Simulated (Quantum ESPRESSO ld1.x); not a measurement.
Th, 90 electrons, occupied as [Rn] 6d1 7s2 7d1 (not the ground configuration). All-electron calculation, scalar-relativistic Kohn-Sham, LDA (Slater exchange, Perdew-Zunger correlation), spin-polarised, spherical densities, point nucleus; open shells are filled with parallel spins first. Program: ld1.x of Quantum ESPRESSO 7.5.

X-ray form factor f0, the Fourier transform of the density (f0(0) = 90):

sin(theta)/lambda (1/angstrom),f0 (electrons)
0.05,87.484
0.1,83.695
0.15,79.298
0.2,74.951
0.25,70.841
0.3,66.994
0.4,60.134
0.5,54.267
0.6,49.154
0.8,40.744
1,34.348
1.25,28.204
1.5,23.378
2,17.055

The run behind this took 1 s of wall time on one thread (processor not recorded).
